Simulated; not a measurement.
Results of a calculation; reference values are marked as such.
All-electron atom: Og in [Rn] 5f14 6d10 7s2 7p6 (a chosen configuration; the ground configuration is not known). Code: a radial shooting solver on a logarithmic mesh with Libxc functionals. Model: Dirac Kohn-Sham, PW91, spin-unpolarised, spherical densities, point nucleus.

Unscreened Slater integrals over Kohn-Sham orbitals (eV). Large and small components are both included.

| integral | value |
|---|---|
| F0(7p3/2,7p3/2) | 8.2577 |
| F2(7p3/2,7p3/2) | 4.4384 |
| F0(7p3/2,7p1/2) | 9.4749 |
| G2(7p3/2,7p1/2) | 3.8603 |
| F0(7p3/2,7s1/2) | 9.8329 |
| G1(7p3/2,7s1/2) | 3.6616 |
| F0(7p3/2,6d5/2) | 10.249 |
| F2(7p3/2,6d5/2) | 3.2685 |
| G1(7p3/2,6d5/2) | 1.1355 |
| G3(7p3/2,6d5/2) | 0.97791 |
| F0(7p1/2,7p1/2) | 11.772 |
| F0(7p1/2,7s1/2) | 12.605 |
| G1(7p1/2,7s1/2) | 8.4940 |
| F0(7p1/2,6d5/2) | 13.708 |
| G3(7p1/2,6d5/2) | 3.2368 |
| F0(7s1/2,7s1/2) | 13.696 |
| F0(7s1/2,6d5/2) | 15.279 |
| G2(7s1/2,6d5/2) | 5.4572 |
| F0(6d5/2,6d5/2) | 18.218 |
| F2(6d5/2,6d5/2) | 9.8278 |
| F4(6d5/2,6d5/2) | 6.6870 |

Run time: the calculation behind this took 0.38 s of wall time on one thread (processor not recorded).
